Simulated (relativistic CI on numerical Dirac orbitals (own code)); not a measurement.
**Line list: Forbidden lines, Ra XXIX**

Method of calculation: Dirac-Coulomb-Breit CI, separate exchange-only KLI orbitals for each configuration, model QED (radiative potential, 1s self-energy scaled to tabulated hydrogen-like ionisation energies), unscaled Slater integrals (own radial code, finite nucleus).

Configuration list (outside the closed core [Ar] 3d10 4s2): 4p6.4d10.4f14, 4p6.4d10.4f13.5s, 4p6.4d10.4f12.5s2, 4p6.4d10.4f13.5p, 4p6.4d10.4f12.5s.5p, 4p6.4d10.4f12.5p2, 4p6.4d10.4f12.5s.5d, 4p6.4d10.4f13.5d, 4p6.4d10.4f12.5p.5d, 4p6.4d9.4f13.5s2, 4p6.4d9.4f14.5s, 4p6.4d10.4f13.5f, 4p6.4d9.4f13.5s.5p, 4p6.4d10.4f13.6s, 4p6.4d10.4f12.5d2, 4p6.4d10.4f13.6p, 4p6.4d9.4f14.5p, 4p6.4d9.4f13.5p2, 4p6.4d10.4f13.5g, 4p6.4d9.4f13.5s.5d, 4p6.4d10.4f13.6d, 4p5.4d10.4f13.5s2, 4p6.4d9.4f13.5p.5d, 4p6.4d8.4f14.5s2, 4p6.4d10.4f13.6f, 4p6.4d9.4f14.5d, 4p6.4d10.4f13.7s, 4p6.4d10.4f13.7p, 4p5.4d10.4f13.5s.5p, 4p6.4d8.4f14.5s.5p, 4p6.4d9.4f13.5d2, 4p5.4d10.4f14.5s, 4p6.4d9.4f14.5f, 4p5.4d10.4f13.5p2, 4p6.4d8.4f14.5p2, 4p5.4d10.4f13.5s.5d. Levels of other configurations are missing.

| λ vac (Å) | Lower | Upper | Type | A (s⁻¹) | log gf |
| --- | --- | --- | --- | --- | --- |
| 63.937 | 4p6.4d10.4f13.5s 3F°_2 [4] | 4p6.4d10.4f12.5s.5p 3P°_0 [77] | E2 | 3.95e+06 | -5.62 |
| 171.83 | 4p6.4d10.4f13.5p 3D_3 [6] | 4p6.4d10.4f12.5s2 3P_1 [28] | E2 | 1.91e+02 | -8.60 |
| 176.67 | 4p6.4d10.4f13.5p 3G_4 [7] | 4p6.4d10.4f12.5s2 1I_6 [26] | E2 | 1.55e+02 | -8.02 |
| 211.63 | 4p6.4d10.4f13.5p 3F_2 [9] | 4p6.4d10.4f12.5s2 3P_0 [24] | E2 | 2.37e+01 | -9.80 |
| 225.19 | 4p6.4d10.4f12.5s.5p 5G°_6 [31] | 4p6.4d10.4f12.5s.5p 5I°_8 [91] | E2 | 7.19e+04 | -5.03 |
| 225.91 | 4p6.4d10.4f12.5s.5p 3K°_6 [57] | 4p6.4d10.4f12.5s.5p 3K°_8 [140] | E2 | 4.16e+04 | -5.27 |
| 229.99 | 4p6.4d10.4f13.5p 3G_4 [7] | 4p6.4d10.4f12.5s2 3H_6 [10] | E2 | 1.15e+00 | -9.92 |
| 242.75 | 4p6.4d10.4f12.5s.5p 3H°_6 [64] | 4p6.4d10.4f12.5s.5p 3K°_8 [140] | E2 | 3.75e+04 | -5.25 |
| 245.40 | 4p6.4d10.4f12.5s.5p 3K°_7 [65] | 4p6.4d10.4f12.5s.5p 3K°_8 [140] | E2 | 1.96e+04 | -5.52 |
| 245.40 | 4p6.4d10.4f12.5s.5p 3K°_7 [65] | 4p6.4d10.4f12.5s.5p 3K°_8 [140] | M1 | 7.19e+05 | -3.96 |
| 245.41 | 4p6.4d10.4f12.5s.5p 3I°_7 [33] | 4p6.4d10.4f12.5s.5p 5I°_8 [91] | E2 | 2.15e+04 | -5.48 |
| 245.41 | 4p6.4d10.4f12.5s.5p 3I°_7 [33] | 4p6.4d10.4f12.5s.5p 5I°_8 [91] | M1 | 7.12e+05 | -3.96 |
| 762.09 | 4p6.4d10.4f12.5s2 3H_6 [10] | 4p6.4d10.4f12.5s2 1I_6 [26] | M1 | 2.38e+03 | -5.57 |
| 789.06 | 4p6.4d10.4f12.5s2 3P_1 [28] | 4p6.4d10.4f12.5s2 1S_0 [30] | M1 | 2.83e+04 | -5.58 |
| 1080.7 | 4p6.4d10.4f12.5s2 1D_2 [16] | 4p6.4d10.4f12.5s2 3P_1 [28] | M1 | 3.12e+03 | -5.79 |
| 1353.2 | 4p6.4d10.4f13.5s 3F°_4 [2] | 4p6.4d10.4f13.5s 1F°_3 [5] | M1 | 5.02e+03 | -5.02 |
| 1441.2 | 4p6.4d10.4f12.5s2 3F_4 [13] | 4p6.4d10.4f12.5s2 3F_3 [21] | M1 | 5.19e+03 | -4.95 |
| 1480.5 | 4p6.4d10.4f13.5s 3F°_3 [3] | 4p6.4d10.4f13.5s 1F°_3 [5] | M1 | 1.72e+02 | -6.40 |
| 1491.7 | 4p6.4d10.4f12.5s2 1D_2 [16] | 4p6.4d10.4f12.5s2 3P_2 [25] | M1 | 3.82e+03 | -5.20 |
| 1498.1 | 4p6.4d10.4f12.5s2 3H_5 [18] | 4p6.4d10.4f12.5s2 1I_6 [26] | M1 | 2.35e+02 | -5.99 |
| 1551.2 | 4p6.4d10.4f12.5s2 3H_6 [10] | 4p6.4d10.4f12.5s2 3H_5 [18] | M1 | 6.84e+03 | -4.57 |
| 1621.1 | 4p6.4d10.4f13.5s 3F°_3 [3] | 4p6.4d10.4f13.5s 3F°_2 [4] | M1 | 4.37e+03 | -5.07 |
| 1621.4 | 4p6.4d10.4f12.5s2 1D_2 [16] | 4p6.4d10.4f12.5s2 3P_0 [24] | E2 | 1.56e+00 | -9.21 |
| 3241.0 | 4p6.4d10.4f12.5s2 3P_0 [24] | 4p6.4d10.4f12.5s2 3P_1 [28] | M1 | 3.89e+02 | -5.74 |
| 3922.7 | 4p6.4d10.4f12.5s2 3P_2 [25] | 4p6.4d10.4f12.5s2 3P_1 [28] | M1 | 2.10e+02 | -5.84 |
| 15743.6 | 4p6.4d10.4f13.5s 3F°_4 [2] | 4p6.4d10.4f13.5s 3F°_3 [3] | M1 | 3.47e+00 | -6.04 |

Terms are leading LS components. Brackets give the number of a level in order of energy, since labels repeat. The list gives strong lines, with weight on those to low levels, among the lowest 400 of 5256 levels, so that lines to higher ones, which can be the strongest, are missing. Levels whose partners in the same complex of configurations lie outside the list can be far off, and so can their lines. Rates are taken at the computed energies, electric ones in the length gauge.

At this charge energies of transitions that change n are usually good to better than 1 %, and those within a shell (Δn = 0) to a few per cent.

LS names give the leading component of a level, which can be under half, so a name can repeat, a term be missing and a line seem to break the LS rules.

The calculation behind this took 11 s of wall time on one thread (processor not recorded).
